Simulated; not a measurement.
Species: Mc XXVII. Configuration: [Xe] 4f14 5d10 5f(5/2: 6, 7/2: 4) 6s1 (not the ground configuration). Method: Dirac Kohn-Sham, relativistic LDA (MacDonald-Vosko exchange, VWN5 correlation), spin-unpolarised, spherical densities, finite nucleus; Fermi nuclear charge, rms radius 6.1 fm (estimated from 0.836 A^(1/3) + 0.57 fm); computed with a radial shooting solver on a logarithmic mesh with Libxc functionals.

Radial electron density D(r) = 4 pi r^2 rho(r):

| r (bohr) | D(r) (e/bohr) |
|---|---|
| 0.0005009 | 43.14 |
| 0.0005739 | 49.98 |
| 0.0006575 | 57.64 |
| 0.0007532 | 66.18 |
| 0.000863 | 75.63 |
| 0.0009887 | 85.99 |
| 0.001133 | 97.26 |
| 0.001308 | 110.1 |
| 0.001499 | 123.0 |
| 0.001717 | 136.4 |
| 0.001967 | 150.1 |
| 0.002254 | 163.7 |
| 0.002582 | 176.8 |
| 0.002958 | 188.9 |
| 0.003389 | 199.4 |
| 0.003883 | 207.6 |
| 0.004449 | 213.0 |
| 0.005097 | 215.1 |
| 0.005839 | 213.8 |
| 0.00669 | 209.2 |
| 0.007665 | 201.9 |
| 0.008781 | 193.2 |
| 0.01006 | 184.7 |
| 0.01162 | 178.2 |
| 0.01331 | 176.6 |
| 0.01525 | 180.7 |
| 0.01747 | 190.6 |
| 0.02002 | 204.6 |
| 0.02293 | 219.3 |
| 0.02628 | 230.2 |
| 0.0301 | 233.3 |
| 0.03449 | 227.2 |
| 0.03951 | 214.2 |
| 0.04527 | 200.8 |
| 0.05186 | 194.9 |
| 0.05942 | 201.5 |
| 0.06808 | 218.1 |
| 0.07799 | 234.5 |
| 0.08936 | 238.1 |
| 0.1032 | 221.3 |
| 0.1182 | 193.7 |
| 0.1355 | 171.8 |
| 0.1552 | 168.3 |
| 0.1778 | 179.6 |
| 0.2037 | 187.4 |
| 0.2334 | 174.6 |
| 0.2674 | 141.2 |
| 0.3063 | 104.1 |
| 0.3509 | 81.13 |
| 0.4021 | 75.60 |
| 0.4606 | 76.81 |
| 0.5278 | 72.37 |
| 0.6046 | 58.52 |
| 0.6927 | 39.75 |
| 0.7936 | 22.53 |
| 0.9166 | 10.01 |
| 1.05 | 3.715 |
| 1.203 | 1.070 |
| 1.378 | 0.2281 |
| 1.579 | 0.03415 |
| 1.809 | 0.003383 |
| 2.073 | 0.0002076 |

D(r) has 5 maxima, at r = 0.00518, 0.0294, 0.0859, 0.202, 0.461 bohr, and minima at 0.0130, 0.0519, 0.148, 0.399 bohr, inside which lie 2.30, 10.49, 30.29, 63.54 electrons.

Timing: the calculation behind this took 0.16 s of wall time on one thread (processor not recorded).
